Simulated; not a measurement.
Reactions of `CN([SiH2]O)[SiH2]Cl`.

Gas-phase electronic energies from the program, PBE0-D4/def2-TZVP geometries. CCSD(T)/CBS is the MP2 limit (def2-TZVPP, def2-QZVPP) plus CCSD(T) − MP2 in def2-TZVPP, frozen cores. This one scheme is used for every species. Elements past krypton have def2 core potentials. For Br, W outer-core shells are correlated without core-valence functions, which leaves a few kJ/mol of doubt a bond. Scalar relativity is left out up to krypton. One conformer a species, not always the lowest.

```tsv
reaction	HF/CBS(def2) (kJ/mol)	CCSD/CBS(def2) (kJ/mol)	CCSD(T)/CBS(def2) (kJ/mol)
`CN([SiH2]O)[SiH2]Cl` + H₂O → `CN([SiH2]O)[SiH2]O` + HCl	-1	5	6
`CN([SiH2]O)[SiH2]Cl` + `C=CCBr` → `O[SiH2]CBr` + `C=CN(C)[SiH2]Cl`	74	67	66
`CN([SiH2]O)[SiH2]Cl` → `CO[SiH2]N[SiH2]Cl`	-7	6	8
`CN([SiH2]O)[SiH2]Cl` + `CN([SiH2]O)[SiH](O)F` → `CN([SiH2]Cl)[SiH](O)F` + `CN([SiH2]O)[SiH2]O`	5	3	3
`CN([SiH2]O)[SiH2]Cl` + `CS[Si]Cl` → `CN([SiH2]Cl)[SiH2]Cl` + `CS[Si]O`	-18	-13	-12
`CN([SiH2]O)[SiH2]Cl` → `CN[SiH2]O` + `[SiH]Cl`	247	260	264
`CN([SiH2]O)[SiH2]Cl` + `F[SiH]([SiH3])Cl` → `O[SiH2][SiH](F)Cl` + `CN([SiH3])[SiH2]Cl`	21	23	24
`CN([SiH2]O)[SiH2]Cl` + `[CH3][W](=[O])([OH])=[S]` → `CN([SiH2]O)[SiH2]O` + `[CH3][W](=[O])(=[S])[Cl]`	-15	-19	-21
`CN([SiH2]O)[SiH2]Cl` + `CC(O)=S` → `CC(=S)O[SiH2]O` + `CN[SiH2]Cl`	-23	-12	-9
`CN([SiH2]O)[SiH2]Cl` + `O[SiH2][SiH2]O` → `O[SiH2][SiH2]Cl` + `CN([SiH2]O)[SiH2]O`	-11	-11	-11
```

Largest T1 diagnostic: 0.023, for `[CH3][W](=[O])([OH])=[S]`.

Wall times of runs on species here (2 to 15 atoms): PBE0-D4/def2-TZVPP single point (25 runs), 0.2 to 9 s each on 2 to 4 threads, plus one NVIDIA H100 GPU for 7 of the runs; PBE0-D4/def2-TZVP vibrational analysis (16 runs), 0.8 s to 3 min each on 2 to 4 threads, plus one NVIDIA H100 GPU for one of the runs. They ran on various AMD EPYC, Arm Neoverse and Intel Xeon processors (where recorded). Some hosts and some GPUs were shared, and the program was a development build.
